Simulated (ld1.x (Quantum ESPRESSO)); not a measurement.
# polonium (Po): variants of one ultrasoft potential

Base potential:

ld1.x (Quantum ESPRESSO) 7.5 input, shortened:

```
&input
   title='Po', zed=84., rel=1, dft='PBE', iswitch=3,
   config='[Xe] 4f14 5d10 6s1 6p5'
 /
 &inputp
   pseudotype=3, tm=.true., lloc=-2, rcloc=1.80,
   nlcc=.false.,
   which_augfun='PSQ', rmatch_augfun=0.85
 /
6
5S  1  0   2.00   0.00  1.15  1.40  0.0
6S  2  0   1.00   0.00  1.15  1.40  0.0
5P  2  1   6.00   0.00  1.30  1.55  0.0
6P  3  1   5.00   0.00  1.30  1.55  0.0
5D  3  2  10.00   0.00  1.60  2.15  0.0
5D  3  2   0.00   0.30  1.60  2.15  0.0
 &test
   configts(1)='5s2 5p6 5d10 6s1 6p5'
 /
```

Cutoffs, loose and tight: the cutoffs (Ry, on a coarse ladder) from which the occupation-weighted sum of valence levels, in a spherical-Bessel basis at the reference potential, stays within 10 and 1 mRy of its value at 400 Ry. They do not see the model core or the augmentation charge, which bear on the density cutoff. Test errors are all-electron minus pseudo excitation energies from the reference, over the configurations 5s2 5p6 5d10 6s2 6p4; 5s2 5p6 5d10 6s2 6p3; 5s2 5p6 5d10 6s2 6p2; 5s2 5p6 5d10 6s0 6p6; 5s2 5p6 5d10 6s2 6p4.3; 5s2 5p6 5d10 6s2 6p0; 5s1 5p6 5d10 6s2 6p4. A dash means not determined; rows that change the core or the reference have their own tests. The largest error is taken over the tests solved by every variant that gives reliable tests at all: 5s2 5p6 5d10 6s0 6p6; 5s2 5p6 5d10 6s2 6p0; 5s2 5p6 5d10 6s2 6p2; 5s2 5p6 5d10 6s2 6p3; 5s2 5p6 5d10 6s2 6p4; 5s2 5p6 5d10 6s2 6p4.3.

```csv
change,outcome,"cutoff, loose","cutoff, tight",bound ghosts,largest test error (meV)
base,generated,70 Ry,120 Ry,none,+13
"waves 5p (bound): rcut 1.02, rcutus 1.08 bohr; 6p (bound): rcut 1.02, rcutus 1.08 bohr",generated,80 Ry,160 Ry,none,-37
"waves 5p (bound): rcut 1.30, rcutus 1.42 bohr; 6p (bound): rcut 1.30, rcutus 1.42 bohr",failed: chargeps: negative rho,–,–,–,–
"waves 5p (bound): rcut 1.30, rcutus 1.66 bohr; 6p (bound): rcut 1.30, rcutus 1.66 bohr",generated,50 Ry,80 Ry,none,+94
"waves 5p (bound): rcut 1.30, rcutus 1.84 bohr; 6p (bound): rcut 1.30, rcutus 1.84 bohr",generated,50 Ry,80 Ry,none,+145
"waves 5p (bound): rcut 1.30, rcutus 2.04 bohr; 6p (bound): rcut 1.30, rcutus 2.04 bohr",failed: chargeps: negative rho,–,–,–,–
"waves 5p (bound): rcut 1.30, rcutus 2.32 bohr; 6p (bound): rcut 1.30, rcutus 2.32 bohr",failed: chargeps: negative rho,–,–,–,–
```

(1) What comes out with this change to the base: waves 5p (bound): rcut 1.18, rcutus 1.26 bohr; 6p (bound): rcut 1.18, rcutus 1.26 bohr?

Results:

(1) outcome: generated; cutoff, loose: 80 Ry; cutoff, tight: 140 Ry; bound ghosts: none; largest test error (meV): -37.

Reading the sweep of the p radius (base included, trends over the rows without a ghost): The loose cutoff falls from 80 Ry at 1.08 to 50 Ry at 1.84 bohr. A larger radius leaves more room for a smooth pseudo-wave, so fewer plane waves are needed; a smaller one forces it to follow the all-electron wave where it bends sharply. The generation fails at 1.42, 2.04, 2.32 bohr.

Cost: 8 timed runs behind this (3 unconverged or failed) lasted 0.14 to 2.4 s of wall time each (median 1.9 s), on one thread (processor not recorded).
